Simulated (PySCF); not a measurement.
C3H4, charge -1, doublet, at a GFN2-xTB geometry (a state made from the parent by changing its charge; the spin is typed, not shown lowest); MP2/3-21G run with PySCF.

A correct input:

Input for PySCF:
```python
from pyscf import gto, scf, mp

mol = gto.Mole()
mol.atom = '''
C 
C  1 1.353547
C  2 1.353547 1 133.973577
H  1 1.109367 2 125.228591 3 26.551243
H  1 1.094873 4 112.631817 2 -169.385920
H  3 1.094873 2 121.270809 1 -164.921736
H  3 1.109367 6 112.631817 2 169.861238
'''
mol.basis = '3-21g'
mol.charge = -1
mol.spin = 1
mol.verbose = 5
mol.build()

mf = scf.UHF(mol)
mf.kernel()

pt = mp.MP2(mf)
pt.kernel()
print('E(MP2) = %.10f' % pt.e_tot)
```

It converges to -115.38025 Eh.

Edit:
```diff
 mf = scf.UHF(mol)
-mf.kernel()
```

What happens when this is run?

The SCF wasn't run ahead of the correlated step. The program accepts it and gives the same energy as the correct input, -115.38025 Eh, so here the slip does no harm.

Edit:
```diff
 H  1 1.094873 4 112.631817 2 -169.385920
-H  3 1.094873 2 121.270809 1 -164.921736
+H  3 121.270809 2 1.094873 1 -164.921736
 H  3 1.109367 6 112.631817 2 169.861238
```

What happens when this is run?

Distance and angle are swapped in row 6. The run ends without an error, but with the wrong result: -115.18776 Eh against -115.38025 Eh for the correct input (120.8 kcal/mol). Signs: nuclear repulsion 52.46 Eh in place of 58.32 Eh; <S^2> 1.05 in place of 0.77; MP2 correlation energy -0.2552 Eh in place of -0.2606 Eh.

Edit:
```diff
 mol.charge = -1
-mol.spin = 1
 mol.build()
```

Predict the outcome of the edited job.

spin was left out for an open shell. The program stops before any SCF cycle: `RuntimeError: Electron number 23 and spin 0 are not consistent`.

Edit:
```diff
 mf = scf.UHF(mol)
+mf.max_cycle = 2
 mf.kernel()
```

Predict the outcome of the edited job.

The correlated step ran on an unconverged SCF. The run doesn't converge: `SCF not converged.`.
